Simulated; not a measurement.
The numbers below are computed, except where a source is named.
All-electron atom: neutral francium in [Rn] 7s1.

Code: a radial shooting solver on a logarithmic mesh with Libxc functionals. Model: scalar-relativistic Kohn-Sham, LDA (Slater exchange, Perdew-Wang correlation), spin-polarised, spherical densities, finite nucleus; open shells are filled with parallel spins first (spin-orbit coupling, left out, can overturn this in heavy ions); Fermi nuclear charge, rms radius 5.6951 fm; hard spherical wall at 2.5 bohr.

Energy parts (eV):
part                       energy
total                  -659184.40
kinetic                 759554.70
electron-nucleus      -1660822.39
Hartree                 253463.84
exchange-correlation    -11380.55

Orbitals (lengths in bohr, moments of r in powers of bohr; <r^-3> diverges for s and p1/2):
orbital  occ.  eigenvalue (eV)  <r^-3>      <r>   <1/r>
1s up       1        -101180.3       -  0.01481   111.2
1s down     1        -101180.2       -  0.01481   111.2
2s up       1        -18473.12       -  0.06226   26.19
2s down     1        -18473.05       -  0.06226   26.19
2p up       3        -15622.46   37560  0.05720   22.50
2p down     3        -15622.39   37560  0.05720   22.50
3s up       1        -4520.517       -   0.1606   9.688
3s down     1        -4520.440       -   0.1606   9.688
3p up       3        -3716.773    8909   0.1636   8.634
3p down     3        -3716.696    8909   0.1636   8.634
3d up       5        -2955.590    1038   0.1485   8.062
3d down     5        -2955.516    1038   0.1485   8.062
4s up       1        -1057.388       -   0.3507   4.204
4s down     1        -1057.275       -   0.3507   4.204
4p up       3        -794.3016    2267   0.3757   3.743
4p down     3        -794.1793    2267   0.3757   3.743
4d up       5        -508.4927   237.2   0.3922   3.375
4d down     5        -508.3601   237.2   0.3921   3.375
4f up       7        -197.9736   50.83   0.3987   3.011
4f down     7        -197.8365   50.84   0.3986   3.011
5s up       1        -178.9329       -   0.7559   1.827
5s down     1        -178.6879       -   0.7557   1.828
5p up       3        -102.2567   471.0   0.8604   1.565
5p down     3        -101.9763   471.4   0.8600   1.566
5d up       5         -18.8567   35.80    1.053   1.238
5d down     5         -18.5063   35.88    1.052   1.239
6s up       1          11.0258       -    1.490  0.8689
6s down     1          11.4729       -    1.489  0.8692
6p up       3          36.8425   159.0    1.554  0.8460
6p down     3          37.3053   159.2    1.553  0.8465
6d up       0          76.7152   24.56    1.549  0.9000
6d down     0          77.2233   24.61    1.548  0.9008
7s up       1         133.7923       -    1.525  0.9817
7s down     0         134.5333       -    1.525  0.9817
7p up       0         169.0356   278.5    1.500   1.006
7p down     0         169.7486   278.0    1.501   1.005

The highest occupied level is 7s up at 133.79 eV. The configuration is held as typed, so some empty levels lie below it. The density falls to 0.001 e/bohr^3 at r = 2.46 bohr.

Time and hardware: the calculation behind this took 0.35 s of wall time on one thread (processor not recorded).
